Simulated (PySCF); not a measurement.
A series of related molecules.

All values: CAM-B3LYP/def2-SVPD (PySCF) at GFN2-xTB geometries, gas phase, one conformer each. Core orbitals are frozen in the response; Δα² is half the sum of the squared differences of the principal polarisabilities.

Question: Rank by HOMO energy, lowest first.
A. `C#CC[C@@H](C)C=C(F)F`
B. `C#CCC(=C)C(F)=C(F)F`
C. `C#CCC(=C)C=C(F)F`
D. `C(C(F)F)C(CC#C)=C`

Answer: D (-8.98 eV), A (-8.83 eV), B (-8.39 eV), C (-8.21 eV).

Question: Rank by polarisability anisotropy Δα, highest first.
A. `[CH:1]#[C:2][CH2:3][C:4](=[CH2:5])[C:6]([F:7])=[C:8]([F:9])[F:10]` with C2–C3–C4–C5 -112°, C3–C4–C6–F7 -171°
B. `[CH:1]#[C:2][CH2:3][C@@H:4]([CH3:5])[CH:6]=[C:7]([F:8])[F:9]` with C2–C3–C4–C5 -60°, C3–C4–C6–C7 116°
C. `[CH2:1]=[CH:2][CH2:3][C:4](=[CH2:5])[CH:6]=[C:7]([F:8])[F:9]` with C1–C2–C3–C4 -126°, C2–C3–C4–C5 -100°, C3–C4–C6–C7 7°
D. `[CH:1]#[C:2][CH2:3][C:4](=[CH2:5])[CH2:6][CH:7]([F:8])[F:9]` with C2–C3–C4–C5 -88°, C3–C4–C6–C7 -60°, C4–C6–C7–F8 -161°
E. `[CH:1]#[C:2][CH2:3][C:4](=[CH2:5])[CH:6]=[C:7]([F:8])[F:9]` with C2–C3–C4–C5 0°, C3–C4–C6–C7 0°

Answer: E (8.42 Å³), C (7.17 Å³), A (5.74 Å³), B (4.35 Å³), D (2.84 Å³).

Question: Rank by HOMO–LUMO gap, highest first.
A. `C#CCC(=C)C=C(F)F`
B. `C#CCC(=C)C(F)=C(F)F`
C. `C#CCC(=C)CC(F)F`
D. `[C@@H](C)(CC#C)C=C(F)F`

Answer: D (9.91 eV), C (9.72 eV), A (8.44 eV), B (8.26 eV).

All values together:

```json
{"SMILES": "C#CCC(=C)C=C(F)F", "change": "parent", "formula": "C7H6F2", "μ (D)": "1.11", "HOMO (eV)": "-8.21", "LUMO (eV)": "0.23", "α (Å³)": "12.52", "Δα (Å³)": "8.42", "electrons": "66", "α per electron (Å³)": "0.190"}
{"SMILES": "C=CCC(=C)C=C(F)F", "change": "H2 added to a C-C multiple bond", "formula": "C7H8F2", "μ (D)": "1.47", "HOMO (eV)": "-8.10", "LUMO (eV)": "0.19", "α (Å³)": "13.02", "Δα (Å³)": "7.17", "electrons": "68", "α per electron (Å³)": "0.191"}
{"SMILES": "C#CCC(=C)CC(F)F", "change": "H2 added to a C-C multiple bond", "formula": "C7H8F2", "μ (D)": "2.33", "HOMO (eV)": "-8.98", "LUMO (eV)": "0.73", "α (Å³)": "12.04", "Δα (Å³)": "2.84", "electrons": "68", "α per electron (Å³)": "0.177"}
{"SMILES": "C#CC[C@@H](C)C=C(F)F", "change": "H2 added to a C-C multiple bond", "formula": "C7H8F2", "μ (D)": "1.74", "HOMO (eV)": "-8.83", "LUMO (eV)": "1.08", "α (Å³)": "12.18", "Δα (Å³)": "4.35", "electrons": "68", "α per electron (Å³)": "0.179"}
{"SMILES": "C#CCC(=C)C(F)=C(F)F", "change": "H on C replaced by F", "formula": "C7H5F3", "μ (D)": "1.98", "HOMO (eV)": "-8.39", "LUMO (eV)": "-0.13", "α (Å³)": "12.56", "Δα (Å³)": "5.74", "electrons": "74", "α per electron (Å³)": "0.170"}
```

Conformers: `[CH:1]#[C:2][CH2:3][C:4](=[CH2:5])[CH:6]=[C:7]([F:8])[F:9]` with C2–C3–C4–C5 0°, C3–C4–C6–C7 0°; `[CH2:1]=[CH:2][CH2:3][C:4](=[CH2:5])[CH:6]=[C:7]([F:8])[F:9]` with C1–C2–C3–C4 -126°, C2–C3–C4–C5 -100°, C3–C4–C6–C7 7°; `[CH:1]#[C:2][CH2:3][C:4](=[CH2:5])[CH2:6][CH:7]([F:8])[F:9]` with C2–C3–C4–C5 -88°, C3–C4–C6–C7 -60°, C4–C6–C7–F8 -161°; `[CH:1]#[C:2][CH2:3][C@@H:4]([CH3:5])[CH:6]=[C:7]([F:8])[F:9]` with C2–C3–C4–C5 -60°, C3–C4–C6–C7 116°; `[CH:1]#[C:2][CH2:3][C:4](=[CH2:5])[C:6]([F:7])=[C:8]([F:9])[F:10]` with C2–C3–C4–C5 -112°, C3–C4–C6–F7 -171°.

Give the shifts from the parent, `C#CCC(=C)C=C(F)F`.

```json
{"SMILES": "C=CCC(=C)C=C(F)F", "change in μ (D)": "+0.36", "change in HOMO (eV)": "+0.11", "change in LUMO (eV)": "-0.04", "change in mean α (Å³)": "+0.50"}
{"SMILES": "C#CCC(=C)CC(F)F", "change in μ (D)": "+1.22", "change in HOMO (eV)": "-0.77", "change in LUMO (eV)": "+0.50", "change in mean α (Å³)": "-0.48"}
{"SMILES": "C#CC[C@@H](C)C=C(F)F", "change in μ (D)": "+0.63", "change in HOMO (eV)": "-0.62", "change in LUMO (eV)": "+0.85", "change in mean α (Å³)": "-0.34"}
{"SMILES": "C#CCC(=C)C(F)=C(F)F", "change in μ (D)": "+0.87", "change in HOMO (eV)": "-0.18", "change in LUMO (eV)": "-0.36", "change in mean α (Å³)": "+0.04"}
```

Time and hardware: 5 timed runs behind this (TDDFT CAM-B3LYP/def2-SVPD; inputs of 15 to 17 atoms) needed 1.9 to 2.3 min of wall time each (median 2.3 min), on one thread of Arm Neoverse N1. The hosts were shared, so the times are rough.
